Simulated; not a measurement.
Relaxation path of Li2O4 (start arrangement: planar ring, atoms in the order Li-Li-O-O-O-O). Calculation: PBE0-D3(BJ)/def2-TZVP, restricted.

```xyz
6

Li     1.7709     0.0000     0.0000
Li     0.8855     1.5337     0.0000
O     -0.8855     1.5337     0.0000
O     -1.7709     0.0000     0.0000
O     -0.8855    -1.5337     0.0000
O      0.8855    -1.5337     0.0000
```
Charge 0, spin multiplicity 1.

Energy above the end point at the optimiser's evaluations (trial steps that it rejected included):

```
evaluation | kcal/mol
        1 | ############################## 206.58
        2 | #################### 140.35
        3 | ################ 108.64
        5 | ############ 79.89
        6 | ########### 74.48
        7 | ########## 68.43
        8 | ######### 63.74
        9 | ######## 57.54
       11 | ##### 31.09
       12 | ### 17.48
       13 | # 9.56
       14 | # 7.33
       16 | # 6.90
       17 | # 6.85
       18 | # 6.46
       19 |  3.32
       20 |  1.40
       22 |  0.20
       23 |  0.00
       24 |  0.00
```

Distances along the way (Å):

| evaluation | Li1–Li2 | Li1–O3 | Li1–O4 | Li1–O5 |
|---|---|---|---|---|
| 1 | 1.77 | 3.07 | 3.54 | 3.07 |
| 5 | 2.72 | 3.17 | 3.53 | 2.86 |
| 10 | 2.94 | 2.50 | 2.78 | 2.66 |
| 14 | 2.74 | 1.82 | 1.88 | 2.31 |
| 19 | 2.70 | 1.86 | 1.88 | 2.02 |
| 24 | 2.72 | 1.88 | 1.88 | 1.88 |

Outcome: the atoms rearrange to a network that is three-dimensional, 10 bonds (2 Li with 4 neighbours, 4 O with 3 neighbours); minimum (D2h). The run left the plane of its flat start without a push: numerical noise or an electronic solution of lower symmetry broke it. The multiplicity was held at 1; other spin states were not compared, and one may lie lower.
